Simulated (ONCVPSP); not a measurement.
## Scattering properties, ONCV potential for Pa

- Element: protactinium (Pa)
- Generator: ONCVPSP 4.0.1
- Type: optimised norm-conserving Vanderbilt (ONCV)
- Functional: Wu-Cohen
- Relativity: fully relativistic
- Frozen core: [Xe] 4f14 5d10
- Valence charge: 13
- Reference configuration: 5f1 6s2 6p6 6d2 7s2
- Partial waves: 6s+7s: rc 2.15 bohr, ncon 4, nbas 7, qcut 5.3 1/bohr, 2 projectors; 6p: rc 1.95 bohr, ncon 4, nbas 8, qcut 3.5 1/bohr, 2 projectors, debl 0.6 Ha; 6d: rc 3.70 bohr, ncon 4, nbas 8, qcut 4 1/bohr, 2 projectors, debl 3.8 Ha; 5f: rc 1.60 bohr, ncon 5, nbas 10, qcut 11.9 1/bohr, 2 projectors, debl 2.7 Ha
- Local potential: polynomial inside 1.10 bohr (lpopt 3, dvloc0 0 Ha)
- Core correction: none

Open shells are filled in proportion to 2j + 1.

In the p channel the program set the typed energies aside and used -0.816, 0.250 Ha (j = l + 1/2; the other j can differ).

The phase is arctan(r·R′/R) of the radial function R(r), unwrapped; energies in Ha, scanned from -3 to 5 Ha. A pole is an energy at which the radial function vanishes at the test radius. The pseudo phase is shifted by a multiple of π to meet the all-electron one at the reference energy, and phase errors are pseudo minus all-electron; the curves can meet again beyond the range given. Levels narrower than the energy grid can be missing from the lists of poles.

| channel | radius (bohr) | reference energy (Ha) | poles, all-electron | poles, pseudo | unbroken range about the reference energy with phases within 0.05 rad | phase error 1 Ha above the reference energy (rad) |
| --- | --- | --- | --- | --- | --- | --- |
| s | 2.18 | -0.17 | -1.32, 4.88 | -1.32, 4.66 | the whole range | -0.001 |
| p3/2 | 1.98 | -0.82 | 0.89 | 0.89 | below 4.0 | +0.000 |
| p1/2 | 1.98 | -1.13 | 0.04 | 0.04 | below 1.0 | -0.000 |
| d5/2 | 3.76 | -0.11 | 0.10, 1.86, 4.63 | 0.10, 1.83, 4.66 | below 0.7 | -0.031 |
| d3/2 | 3.76 | -0.13 | 0.05, 1.79, 4.53 | 0.05, 1.78, 4.57 | below 2.8 | +0.001 |
| f7/2 | 1.63 | -0.17 | 1.00 | 1.00 | the whole range | +0.000 |
| f5/2 | 1.63 | -0.20 | 0.93 | 0.93 | the whole range | +0.000 |

Note: ghosts flagged at negative energy: s at -193.0 eV, p3/2 at -12.4 eV; GHOST(+) flagged for p1/2 at 28.4 eV, d5/2 at 94.5 eV, d3/2 at 105.9 eV. A true bound ghost makes a file unfit for plane-wave use.

Phases in the p3/2 channel:

```tsv
E (Ha)	all-electron	pseudo
-2.98	1.164	1.162
-2.54	1.054	1.052
-2.10	0.838	0.836
-1.66	0.313	0.311
-1.22	-0.597	-0.597
-0.78	-1.119	-1.119
-0.34	-1.338	-1.338
0.10	-1.453	-1.453
0.54	-1.526	-1.526
0.98	-1.581	-1.581
1.42	-1.629	-1.628
1.86	-1.675	-1.675
2.30	-1.727	-1.727
2.74	-1.795	-1.794
3.18	-1.898	-1.899
3.62	-2.094	-2.103
4.06	-2.586	-2.639
4.50	-3.580	-3.682
4.94	-4.153	-4.211
```

Timing: the ONCVPSP run behind this took 17 s of wall time on one thread (processor not recorded).
